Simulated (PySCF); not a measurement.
# Fine-structure interval of Bk(66+) by level of theory

Bk(66+) [Ar] 3d10 4s2 4p1 [4p1/2^1, M_J = 1/2] → Bk(66+) [Ar] 3d10 4s2 4p1 [4p3/2^1, M_J = 3/2], as a difference of total energies. Calculation: PySCF 2.14, in an uncontracted even-tempered set (15 s from 13 bohr⁻², ratio 2.8; 14 p from 17 bohr⁻², ratio 2.8; 8 d from 29 bohr⁻², ratio 2.8; 4 f from 66 bohr⁻², ratio 3); the two-component X2C-1e Hamiltonian. Correlated levels: [Ne] frozen; the 76 highest virtual spinors dropped. "Screened" scales the spin-orbit matrix elements by Boettger's factors to mimic the two-electron term; Breit and QED terms are absent.

```json
{"method": "GHF (screened spin-orbit)", "fine-structure interval (cm⁻¹)": "3389600"}
{"method": "GMP2 (screened spin-orbit)", "fine-structure interval (cm⁻¹)": "3385100"}
{"method": "GHF (bare spin-orbit)", "fine-structure interval (cm⁻¹)": "3477300"}
```
